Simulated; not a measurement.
Results of a calculation; reference values are marked as such.
Th4+, 86 electrons, occupied as [Hg] 6p5 7p1 (not the ground configuration). Level of theory: Dirac Kohn-Sham, XLYP, spin-unpolarised, spherical densities, finite nucleus; open shells fill j = l - 1/2 first; Fermi nuclear charge, rms radius 5.7848 fm (a radial shooting solver on a logarithmic mesh with Libxc functionals).

Radial electron density D(r) = 4 pi r^2 rho(r):

r (bohr),D(r) (e/bohr)
0.001674,39.47
0.001949,47.27
0.002287,56.64
0.002684,67.14
0.003125,78.02
0.003667,90.10
0.004269,101.7
0.00501,113.5
0.005832,123.4
0.006844,131.6
0.007968,136.5
0.00935,138.0
0.01097,135.9
0.01277,131.2
0.01499,125.5
0.01745,121.7
0.02048,122.3
0.02384,128.9
0.02798,141.9
0.03257,156.9
0.03822,169.6
0.04485,173.1
0.05222,165.9
0.06128,151.6
0.07134,140.8
0.08372,141.5
0.09746,153.5
0.1144,166.1
0.1331,163.3
0.1562,140.8
0.1834,113.0
0.2135,101.1
0.2505,108.5
0.2916,118.5
0.3422,112.1
0.3984,88.36
0.4675,60.41
0.5443,44.12
0.6387,37.72
0.7495,33.65
0.8726,27.18
1.024,19.26
1.192,13.54
1.399,9.879
1.629,7.354
1.911,4.823
2.225,2.764
2.611,1.398
3.064,0.7783
3.567,0.5088
4.186,0.2988
4.873,0.1391
5.718,0.04308
6.657,0.009131
7.812,0.001050

D(r) has 4 maxima, at r = 0.00920, 0.0434, 0.121, 0.301 bohr, and minima at 0.0186, 0.0767, 0.215 bohr, inside which lie 2.06, 10.92, 30.06 electrons.

Cost: the calculation behind this took 0.17 s on one thread (processor not recorded).
